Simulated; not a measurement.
The same group exchange along the group Mg, Zn, Cd.

Calculated with an electronic-structure code (gas phase, PBE0-D4/def2-TZVP geometries, no zero-point term in ΔE). CBS: MP2 limit from def2 TZ/QZ plus the TZ coupled-cluster correction, frozen cores. Elements past krypton have def2 core potentials. For Cd, Mg outer-core shells are correlated without core-valence functions, which leaves a few kJ/mol of doubt a bond. Scalar relativity is left out up to krypton. One conformer a species, not always the lowest.

```csv
reaction,HF/CBS(def2) (kcal/mol)
`C[O][Mg][F]` + `CCC(=O)OC` → `C[CH2][Mg][F]` + `COC(=O)OC`,31.0
`C[O][Zn][F]` + `CCC(=O)OC` → `C[CH2][Zn][F]` + `COC(=O)OC`,6.3
`C[O][Cd][F]` + `CCC(=O)OC` → `C[CH2][Cd][F]` + `COC(=O)OC`,-1.8
```

Give the CCSD(T)/CBS values in the same order. (An estimate is asked.)

Computed: 30.0, 4.7, -3.4 kcal/mol.

Largest T1 diagnostic: 0.018, for `C[O][Cd][F]`.

Wall-clock times of runs on species here: PBE0-D4/def2-TZVP vibrational analysis (7 runs), 38 s to 2.3 min each. They ran on 2 to 4 threads of AMD EPYC 9R45 or Arm Neoverse V1 (where recorded), plus one NVIDIA H100 GPU for one of the runs. Some shared hosts and GPUs; development build.
